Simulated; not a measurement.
FH₅N₂OSi (`N[Si](N)(O)F`). The species carries charge 0 and has multiplicity 1.

```xyz
10

N    -1.043   -1.064    0.462
Si   -0.138    0.285    0.016
N     1.084   -0.199   -1.055
O     0.268    0.974    1.445
F    -0.901    1.426   -0.815
H    -1.304   -1.771   -0.201
H    -1.598   -1.078    1.299
H     1.416    0.414   -1.779
H     1.759   -0.900   -0.803
H     0.457    1.913    1.432
```

What are the harmonic wavenumbers in cm⁻¹ at PBE0-D4/def2-TZVP (finite differences of forces, unscaled)? (Estimate.)

Computed: 158, 230, 264, 272, 323, 345, 352, 356, 380, 444, 761, 791, 818, 845, 903, 982, 995, 1574, 1579, 3630, 3637, 3727, 3738, 3935.

Is this a minimum?

Yes, all 24 modes are real.

Give the ideal-gas thermochemistry at 298.15 K and 1 bar (rigid rotor, harmonic oscillator; point group C1, symmetry number 1).

Zero-point energy 185.7 kJ/mol; H(298) − E = 207.6 kJ/mol; entropy 340.0 J/(mol·K), of which translation 165.8, rotation 109.5, vibration 64.8; G(298) − E = 106.2 kJ/mol.

And at 400, 500, 600, 800 and 1000 K?


```csv
T (K),H − E (kJ/mol),S (J/mol/K),G − E (kJ/mol)
400,220.7,377.6,69.7
500,235.1,409.6,30.3
600,250.6,437.9,-12.1
800,283.9,485.7,-104.7
1000,319.5,525.4,-205.9
```

Wall-clock times of runs on this molecule (10 atoms): PBE0-D4/def2-TZVP relaxation, 27 s; PBE0-D4/def2-TZVP vibrational analysis, 1.9 min. They ran on 4 threads of Arm Neoverse V1. The hosts were shared with other jobs. The program was a development build.
